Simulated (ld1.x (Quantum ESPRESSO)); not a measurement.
Pseudopotential generation for Am (Z = 95): PAW, PBEsol, non-relativistic.

- Element: Am
- Generator: ld1.x (Quantum ESPRESSO) 7.5
- Type: PAW
- Functional: PBEsol
- Relativity: non-relativistic
- Frozen core: [Xe] 4f14 5d10
- Valence charge: 17
- Reference configuration: 5f7 6s2 6p6 6d0 7s1 7p0 (charge +1)
- Partial waves: 6s (bound): rcut 2.15, rcutus 2.55 bohr; 7s (bound): rcut 2.15, rcutus 2.55 bohr; 6p (bound): rcut 2.35, rcutus 2.75 bohr; 7p (bound, empty): rcut 2.35, rcutus 2.75 bohr; 6d (bound, empty): rcut 2.25, rcutus 2.80 bohr; 6d channel at 1.5 Ry: rcut 2.25, rcutus 2.80 bohr; 5f (bound): rcut 0.80, rcutus 1.05 bohr; 5f channel at 2.4 Ry: rcut 0.80, rcutus 1.05 bohr
- Local potential: all-electron potential smoothed inside 2.15 bohr (lloc = -1)
- Core correction: Bessel-smoothed model core, default radius (core density twice the valence density)
- Augmentation charge: PSQ, inside the norm-conserving radii

All-electron outer shells of the reference configuration (PBEsol, non-relativistic, ld1.x):

```tsv
shell	level (eV)	outermost node (bohr)	outermost maximum (bohr)
5p	-215.38	0.41	0.70
5d	-121.52	0.41	0.75
6s	-41.53	0.84	1.47
6p	-27.09	0.88	1.62
5f	-14.97	0.40	0.91
6d	-7.85	1.00	2.22
7s	-7.59	1.94	3.84
7p	-5.14	2.23	4.69
```

Task: Does the generator finish with these settings?

Result: Yes, a potential is produced and its reference levels are reproduced.

Task: Is the overlap operator S = 1 + Σ q|β⟩⟨β| positive definite (Bessel basis up to 400 Ry)?

Result: No: its lowest eigenvalue is -0.055, in the s channel, so the generalised eigenproblem breaks down once the basis is large enough.

Test run stopped at test 1 of 7 (problems with find_qi).

The ghost test of this file was not conclusive. Its overlap operator is not positive definite in a basis up to 400 Ry (lowest eigenvalue s -0.06, p -0.02), so the file is unfit for use: the generalised eigenproblem breaks down once the basis is large enough, and its test numbers describe a broken file.

Run time: the calculation behind this took 2.4 s on one thread (processor not recorded).
